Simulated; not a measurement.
Program: an electronic-structure code.

input.yaml

```yaml
crystal:
  periodic: [false, false, false]
  atoms:
    - { symbol: Al, position_ang: [0.206412, 0.170789, -0.017924] }
    - { symbol: F, position_ang: [0.134108, 0.356255, 1.631013] }
    - { symbol: "N", position_ang: [1.639056, 0.916001, -0.812947] }
    - { symbol: H, position_ang: [1.874843, 0.631181, -1.757761] }
    - { symbol: H, position_ang: [2.081273, 1.802708, -0.61279] }
    - { symbol: "N", position_ang: [-1.060229, -0.783128, -0.84759] }
    - { symbol: H, position_ang: [-1.83375, -1.218518, -0.421483] }
    - { symbol: H, position_ang: [0.356412, 0.270789, -0.017924] }
basis:
  gaussian: { orbitals: def2-SVP }
hamiltonian:
  xc: blyp
  dispersion: d4
md:
  timestep: 3.0
  n_steps: 25
  ensemble: nve_milne
  temperature: 1000.0
  initial_velocities: maxwell_boltzmann
  seed: 240177
```

Launched with:

```bash
$ dft run input.yaml --threads 1 --pin off --max-ram 2048MiB --backend cpu --events-out ev --progress --plain --runs-dir out
```

Question: What happens when this is run, and what is wrong with the input?

Answer: The last atom was typed 0.18 Å from the first. The program accepted the input, but its numbers aren't properties of this system. The run was cut off at its time limit.

```
md step     0: t =     0.00 fs  T =  1000.0 K  F+E_penalty+E_count = -11928.82515070 eV  E_kin = 0.775560 eV  conserved = -11928.04959071 eV  (30 SCF iters)
[... lines left out ...]
Error: SIGTERM received: run cancelled behind 356 evaluations of the mean field
```

The BLYP-D4/def2-SVP dynamics run behind this (8 atoms in its input) was stopped at its time limit after 90 s of wall time on one thread of Arm Neoverse N1, with a peak memory of 0.14 GiB. The host was shared, so the time is rough. The program was a development build.
